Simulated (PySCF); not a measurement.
Point groups of optimised structures. Level of theory: PBE0-D3(BJ)/def2-SVP geometry optimisation, gas phase, def2 core potentials past Kr (PySCF 2.14.0). The symmetry is that of the one conformer found, every atom within 0.08 Å of its image; none is proved a minimum here. Atoms past krypton carry def2 core potentials.

Task: Point group, rotor type and polarity of `[I:1][CH:2]1[CH2:3][CH2:4][CH2:5][CH2:6][CH2:7]1` with I1–C2–C3–C4 180°, C2–C3–C4–C5 55°, C3–C4–C5–C6 -55°, C4–C5–C6–C7 55°?

Result: Cs; near-prolate asymmetric top; symmetry number 1; 2 operations, which sort the 18 atoms into 12 sets; dipole 2.43 D, in the ac plane, which is the mirror; A, B, C = 4299, 673.6, 604.3 MHz.

Task: Au(PH3)Cl (`[PH3]->[Au][Cl]`): symmetry, top, dipole?

Result: C3v; prolate symmetric top; symmetry number 3; 6 operations, which sort the 6 atoms into 4 sets; dipole 7.53 D, along the axis; A, B, C = 107260, 1383, 1383 MHz.

Task: What symmetry has `[CH:1]#[C:2][SiH2:3][PH2:4]` with C2–Si3–P4–H -46° and 48°?

Result: Cs; near-prolate asymmetric top; symmetry number 1; 2 operations, which sort the 9 atoms into 7 sets; dipole 1.27 D, in the ab plane, which is the mirror; A, B, C = 9895, 2162, 1841 MHz; heavy atoms equivalent by symmetry: none.

Run times: 3 timed runs behind this (PBE0-D3(BJ)/def2-SVP geometry optimisation; inputs of 6 to 18 atoms) took 13 to 66 s of wall time each, on one thread of Arm Neoverse V1 (where recorded). Some hosts were shared with other jobs, which can slow a run.
